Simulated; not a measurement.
All-electron atom: Lv65+ in [Kr] 4d10 5s2 5p3 (not the ground configuration). All-electron calculation, Dirac Kohn-Sham, BLYP, spin-unpolarised, spherical densities, finite nucleus; open shells fill j = l - 1/2 first; Fermi nuclear charge, rms radius 6.12 fm (estimated from 0.836 A^(1/3) + 0.57 fm). Program: a radial shooting solver on a logarithmic mesh with Libxc functionals.

Unscreened Slater integrals over Kohn-Sham orbitals (cm^-1). Large and small components are both included. Empty in this configuration: 4f5/2.

integral,value
"F0(5p3/2,5p3/2)",477210
"F2(5p3/2,5p3/2)",249470
"F0(5p3/2,5p1/2)",506080
"G2(5p3/2,5p1/2)",216470
"F0(5p3/2,5s1/2)",504690
"G1(5p3/2,5s1/2)",288320
"F0(5p3/2,4d5/2)",573180
"F2(5p3/2,4d5/2)",207390
"G1(5p3/2,4d5/2)",57421
"G3(5p3/2,4d5/2)",59226
"F0(5p3/2,4f5/2)",585930
"F2(5p3/2,4f5/2)",193520
"G2(5p3/2,4f5/2)",50618
"G4(5p3/2,4f5/2)",50331
"F0(5p1/2,5p1/2)",545660
"F0(5p1/2,5s1/2)",543470
"G1(5p1/2,5s1/2)",364230
"F0(5p1/2,4d5/2)",634190
"G3(5p1/2,4d5/2)",86603
"F0(5p1/2,4f5/2)",650280
"G2(5p1/2,4f5/2)",73362
"F0(5s1/2,5s1/2)",541560
"F0(5s1/2,4d5/2)",630070
"G2(5s1/2,4d5/2)",88406
"F0(5s1/2,4f5/2)",645990
"G3(5s1/2,4f5/2)",69940
"F0(4d5/2,4d5/2)",840580
"F2(4d5/2,4d5/2)",423540
"F4(4d5/2,4d5/2)",288280
"F0(4d5/2,4f5/2)",880120
"F2(4d5/2,4f5/2)",428440
"F4(4d5/2,4f5/2)",274860
"G1(4d5/2,4f5/2)",397240
"G3(4d5/2,4f5/2)",283560
"G5(4d5/2,4f5/2)",211230
"F0(4f5/2,4f5/2)",950950
"F2(4f5/2,4f5/2)",513440
"F4(4f5/2,4f5/2)",337800

The run behind this took 0.16 s on one thread (processor not recorded).
